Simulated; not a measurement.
Ideal-gas functions of `FC[B](Cl)[GaH2]` at 600 K and 1 bar, from a frequency run at PBE0-D4/def2-TZVP.

Molar mass 151.03 g/mol, point group Cs (symmetry number 1), electronic degeneracy 1, moments of inertia 209.898, 305.49, 504.963 u Å². Harmonic wavenumbers (cm⁻¹, unscaled): 60, 108, 161, 172, 232, 374, 403, 425, 578, 749, 750, 923, 994, 1094, 1234, 1333, 1423, 1956, 1957, 3023, 3068.

Use S(trans) = R[1.5 ln M + 2.5 ln T − 1.1517]; rotational temperatures θ = 24.2544 K / I; S(rot) = R[ln(√π/σ · √(T³/θAθBθC)) + 1.5]; for each mode x = 1.438777 ν̃/T, S = R[x/(eˣ − 1) − ln(1 − e⁻ˣ)] and H = RT x/(eˣ − 1); 1 cm⁻¹ = 0.0119627 kJ/mol; R = 8.31446 J/(mol·K).

Task: By hand: the entropy, in J/(mol·K).

Result: Translation 186.0. Rotation: θ = 0.1156, 0.0794, 0.048 K, giving 129.1. Vibration, mode by mode: 24.44, 19.57, 16.28, 15.74, 13.30, 9.49, 8.91, 8.51, 6.24, 4.48, 4.47, 3.22, 2.82, 2.33, 1.79, 1.48, 1.25, 0.44, 0.44, 0.05, 0.04, in all 145.3. Electronic 0.0. Sum 460.4 J/(mol·K).

Task: By hand: H − E and G − E in kJ/mol, counted from the electronic energy.

Result: Zero-point energy ½ × 21017 × 0.0119627 = 125.7; thermal vibration 41.8; translation, rotation and pV give 4 RT = 20.0. H − E = 187.5 kJ/mol, and G − E = 187.5 − 600 × 460.4/1000 = -88.7 kJ/mol.

Vibration gives 32 % of the entropy, 44.0 J/(mol·K) of it from the modes under 150 cm⁻¹: soft modes count most, and the harmonic formula is weakest for them. The sum counts one conformer and one mirror image; others add a mixing term.

Wall times of runs on this molecule (9 atoms): PBE0-D4/def2-TZVP relaxation, 96 s; PBE0-D4/def2-TZVP vibrational analysis, 5.1 min. They ran on 4 threads of Intel Xeon at 2.5 GHz. The hosts were shared with other jobs. The program was a development build.
